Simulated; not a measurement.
Program: an electronic-structure code. Geometries: PBE0-D4/def2-TZVP. ΔE: electronic, gas phase. CCSD(T)/CBS is the MP2 limit (def2-TZVPP, def2-QZVPP) plus CCSD(T) − MP2 in def2-TZVPP, frozen cores. This one scheme is used for every species. DFT in def2-TZVPP. One conformer a species, not always the lowest.

`CB[SiH2]S` + H₂S → `S[SiH2]S` + `BC`  (cleavage of the Si–B bond)

`CB[SiH2]S`:

```xyz
11

C     0.947   -1.407    0.618
B     0.607   -0.584   -0.648
Si   -0.600    1.031   -0.661
S    -1.254    1.413    1.349
H     1.907   -1.926    0.580
H     0.181   -2.205    0.605
H     0.828   -0.893    1.573
H     1.026   -0.946   -1.713
H    -1.775    0.813   -1.553
H     0.132    2.214   -1.200
H    -1.998    2.491    1.051
```

H₂S:

Cartesian coordinates in Å:
```
S -0.262 -0.080 -0.555
H -0.726 0.296 0.645
H 0.988 -0.216 -0.090
```

`S[SiH2]S`:

Cartesian coordinates in Å:
```
S 0.825 -1.602 0.100
Si 0.021 0.362 0.348
S 0.187 1.410 -1.495
H 0.108 -2.122 1.111
H -1.381 0.234 0.817
H 0.794 1.192 1.302
H -0.555 0.525 -2.183
```

`BC`:

```xyz
7

B     0.478   -0.463   -0.574
C    -0.298    0.363    0.480
H     0.963    0.064   -1.535
H     0.554   -1.656   -0.488
H    -0.005    1.412    0.557
H    -1.332    0.370    0.089
H    -0.360   -0.089    1.471
```

```
             level  ΔE (kJ/mol)
            B97M-V        -68.8
          BHLYP-D4        -75.4
      CAM-B3LYP-D4        -70.7
             BHLYP        -76.2
           LC-ωPBE        -69.8
RPA@PBE/def2-TZVPP        -66.9
  CCSD(T)/def2-SVP        -59.9
      HF/CBS(def2)        -81.1
```

Task: What does CCSD(T)/CBS give? (Estimate.)

Result: The calculation gave: -72.6 kJ/mol. The listed levels differ from it by 3.8, -2.8, 1.9, -3.6, 2.8, 5.7, 12.7, -8.5 kJ/mol.

Task: What do rigid-rotor, harmonic-oscillator terms from PBE0-D4/def2-TZVP frequencies (298.15 K, 1 bar) make of the CCSD(T)/CBS value? (Best estimate.)

Result: The calculation gave: ΔZPE = +5.2 kJ/mol, ΔH = -69.7 kJ/mol, ΔS = 3 J/(mol·K), ΔG = -70.5 kJ/mol.

Largest T1 diagnostic among the species: 0.011.

From BLYP to BHLYP (50 % exact exchange), in def2-TZVPP and without D4, ΔE moves by −6.3 kJ/mol. At CCSD(T), def2-SVP lies +12.8 kJ/mol from the extrapolated value and def2-TZVPP +3.2 kJ/mol. Leaving LDA and LC-ωPBE aside and taking each functional with its dispersion term where it has one, the values, not all of them listed here, spread over 10.8 kJ/mol, from BHLYP-D4 to PBE-D4. LDA lies +4.6 kJ/mol from PBE without D4.

CCSD(T)/CBS has its own doubt, a few kJ/mol and more with outer-core shells, so smaller differences from it don't rank the levels.

Wall times of runs on species here (3 to 11 atoms): CCSD(T)/def2-SVP single point (4 runs), 0.15 to 3.4 s each; PBE0-D4/def2-TZVPP single point (4 runs), 0.25 to 3.6 s each; BHLYP-D4/def2-TZVPP single point (4 runs), 1.4 to 75 s each; B97M-V/def2-TZVPP single point (4 runs), 0.55 to 12 s each; PBE0-D4/def2-TZVP relaxation (4 runs), 0.6 to 40 s each; PBE0-D4/def2-TZVP vibrational analysis (4 runs), 2.9 s to 2.7 min each. They ran on 2 threads of Arm Neoverse V2 (where recorded). Some hosts were shared, and the program was a development build.
